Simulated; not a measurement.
All-electron atom: Ga IV in [Ne] 3p6 3d10 4d2 (not the ground configuration). Calculated with a radial shooting solver on a logarithmic mesh with Libxc functionals: Dirac Kohn-Sham, revPBE, spin-unpolarised, spherical densities, point nucleus; open shells fill j = l - 1/2 first.

Normalised radial functions P(r) = r R(r) (large component), r in bohr:

```
   r/bohr * 2p3/2, o 3d5/2 (the largest magnitude, 2.19, reaches the edge; | marks zero, & curves that meet)
 0.002131 &
 0.002797 &
 0.003672 &
 0.004858 &
 0.006377 o*
  0.00837 o*
  0.01099 o *
  0.01442 o   *
  0.01893 o     *
  0.02504 o        *
  0.03287 o             *
  0.04315 |o                   *
  0.05664 |o                            *
  0.07434 | o                                    *
  0.09758 |   o                                            *
   0.1291 |      o                                               *
   0.1695 |          o                                           *
   0.2224 |               o                              *
    0.292 |                     o          *
   0.3832 |                 *        o
    0.503 |       *                    o
   0.6603 | *                         o
   0.8736 *                     o
    1.147 *              o
    1.505 *       o
    1.976 *   o
    2.593 *o
    3.404 &
    4.504 &
    5.911 &
    7.759 &
```

2p3/2: eigenvalue -1158.4 eV, 0 radial nodes, <r> = 0.192 bohr, 90 % of the charge inside 0.313 bohr. 3d5/2: eigenvalue -80.244 eV, 0 radial nodes, <r> = 0.711 bohr, 90 % of the charge inside 1.17 bohr.

Timing: the run behind this took 0.11 s of wall time on one thread (processor not recorded).
